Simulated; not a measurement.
# What each rung costs, and what it gives

Saddle point of CH₁₀N₂Si, closed shell (CH₇NSi ([CH3][SiH2][NH2]) + NH₃ → SiN₂H₆ ([NH2][SiH2][NH2]) + CH₄; bonds formed: Si1–N7, C2–H6; bonds broken: Si1–C2, H6–N7), PBE0-D4/def2-TZVP structure:

Si1  (-0.094, -0.142, -0.718)
C2  (1.139, -0.942, 0.996)
H3  (-0.962, -1.315, -1.044)
H4  (1.186, -0.464, -1.437)
N5  (-0.285, 1.390, -1.477)
H6  (-0.108, -0.333, 1.138)
N7  (-1.164, 0.335, 0.789)
H8  (2.025, -0.313, 0.896)
H9  (1.310, -1.891, 0.484)
H10  (1.022, -1.176, 2.065)
H11  (0.276, 1.630, -2.277)
H12  (-1.075, 2.000, -1.356)
H13  (-2.085, -0.080, 0.844)
H14  (-1.184, 1.299, 1.096)
(Å)

Barriers are electronic and count from the start structure reached by relaxing down the imaginary mode.

Computed with an electronic-structure code (basis: as named in each row); correlated methods freeze the cores. B3LYP uses VWN-RPA correlation. Extrapolation: Hartree–Fock as exp(−7.88 √X), correlation as X^−2.97.

Times are rough, for one single point on 8 threads of a shared host (AMD EPYC 9R45).

The estimate by CCSD(T) at an estimated basis limit (MP2 extrapolated from triple and quadruple zeta, plus CCSD(T) − MP2 in triple zeta) is 225.4 kJ/mol.

```json
{"method": "HF", "basis": "STO-3G", "time (s)": "under 1", "barrier (kJ/mol)": "400.2", "method less estimate": "174.7"}
{"method": "PBE-D4", "basis": "STO-3G", "time (s)": "under 1", "barrier (kJ/mol)": "209.1", "method less estimate": "-16.4"}
{"method": "SPW92", "basis": "def2-SVP", "time (s)": "under 1", "barrier (kJ/mol)": "149.7", "method less estimate": "-75.7"}
{"method": "B3LYP-D4", "basis": "6-31G", "time (s)": "under 1", "barrier (kJ/mol)": "215.9", "method less estimate": "-9.5"}
{"method": "PBE-D4", "basis": "def2-SVP", "time (s)": "under 1", "barrier (kJ/mol)": "187.1", "method less estimate": "-38.3"}
{"method": "PBE0-D4", "basis": "def2-SVP", "time (s)": "under 1", "barrier (kJ/mol)": "206.4", "method less estimate": "-19.1"}
{"method": "SPW92", "basis": "def2-TZVPP", "time (s)": "under 1", "barrier (kJ/mol)": "156.5", "method less estimate": "-68.9"}
{"method": "PBE-D4", "basis": "def2-TZVPP", "time (s)": "under 1", "barrier (kJ/mol)": "192.3", "method less estimate": "-33.1"}
{"method": "BLYP-D4", "basis": "def2-TZVPP", "time (s)": "under 1", "barrier (kJ/mol)": "213.2", "method less estimate": "-12.2"}
{"method": "B3LYP-D4", "basis": "def2-TZVPP", "time (s)": "under 1", "barrier (kJ/mol)": "224.7", "method less estimate": "-0.7"}
{"method": "BHLYP-D4", "basis": "def2-TZVPP", "time (s)": "under 1", "barrier (kJ/mol)": "244.3", "method less estimate": "18.8"}
{"method": "PBE0-D4", "basis": "def2-TZVPP", "time (s)": "under 1", "barrier (kJ/mol)": "208.4", "method less estimate": "-17.1"}
{"method": "wB97M-V", "basis": "def2-SVP", "time (s)": "under 1", "barrier (kJ/mol)": "215.2", "method less estimate": "-10.2"}
{"method": "CAM-B3LYP-D4", "basis": "def2-TZVPP", "time (s)": "under 1", "barrier (kJ/mol)": "228.5", "method less estimate": "3.1"}
{"method": "r2SCAN-D4", "basis": "def2-TZVPP", "time (s)": "under 1", "barrier (kJ/mol)": "203.3", "method less estimate": "-22.1"}
{"method": "CCSD(T)", "basis": "def2-SVP", "time (s)": "1", "barrier (kJ/mol)": "242.2", "method less estimate": "16.8"}
{"method": "r2SCAN0-D4", "basis": "def2-TZVPP", "time (s)": "1", "barrier (kJ/mol)": "214.4", "method less estimate": "-11.1"}
{"method": "B2PLYP", "basis": "def2-TZVPP", "time (s)": "1", "barrier (kJ/mol)": "230.4", "method less estimate": "5.0"}
{"method": "PBE-QIDH", "basis": "def2-TZVPP", "time (s)": "1", "barrier (kJ/mol)": "219.5", "method less estimate": "-5.9"}
{"method": "RPA on PBE", "basis": "def2-TZVPP", "time (s)": "2", "barrier (kJ/mol)": "228.4", "method less estimate": "3.0"}
{"method": "wB97X-V", "basis": "def2-TZVPP", "time (s)": "2", "barrier (kJ/mol)": "226.0", "method less estimate": "0.6"}
{"method": "B97M-V", "basis": "def2-TZVPP", "time (s)": "2", "barrier (kJ/mol)": "222.1", "method less estimate": "-3.3"}
{"method": "wB97M-V", "basis": "def2-TZVPP", "time (s)": "2", "barrier (kJ/mol)": "219.8", "method less estimate": "-5.6"}
{"method": "MP2", "basis": "def2-QZVPP", "time (s)": "6", "barrier (kJ/mol)": "217.4", "method less estimate": "-8.0"}
{"method": "CCSD(T)", "basis": "def2-TZVPP", "time (s)": "29", "barrier (kJ/mol)": "227.9", "method less estimate": "2.5"}
```

All methods are single points on the PBE0-D4 structures.

T1 diagnostic: at most 0.011.

Labels in which every atom is bracketed show which atoms are joined, not bond orders.
